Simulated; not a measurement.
Input:

Input:
```yaml
crystal:
  periodic: [false, false, false]
  atoms:
    - {symbol: Si, position_ang: [-0.71665656, -0.86646976, -0.84113427]}
    - {symbol: N, position_ang: [0.10751157, 0.22789145, 0.21709779]}
    - {symbol: C, position_ang: [0.68869531, 1.46738397, -0.26026038]}
    - {symbol: H, position_ang: [0.26950714, 1.73570598, -1.22967960]}
    - {symbol: H, position_ang: [0.47278983, 2.28204489, 0.44020544]}
    - {symbol: H, position_ang: [1.77911259, 1.39727462, -0.36441074]}
    - {symbol: C, position_ang: [0.59800491, -0.18373014, 1.51785565]}
    - {symbol: H, position_ang: [0.37963815, 0.58612064, 2.26657835]}
    - {symbol: H, position_ang: [0.11333022, -1.10765925, 1.83239420]}
    - {symbol: H, position_ang: [1.68324409, -0.34811231, 1.51522946]}
    - {symbol: H, position_ang: [-1.52283401, -0.02264899, -1.77227721]}
    - {symbol: H, position_ang: [-1.61437845, -1.68931201, 0.02258372]}
basis:
  gaussian:
    orbitals: def2-TZVPD
hamiltonian:
  xc: {name: wB97X-V}
magnetization: {spin_polarized: true, initial_magnetization: 1}
output: {forces: true}
```

Q: Which total energy does the run end on?

A: -425.19750 Eh (wB97X-V/def2-TZVPD). The basis has 226 functions.

It need not be the lowest isomer of its formula.
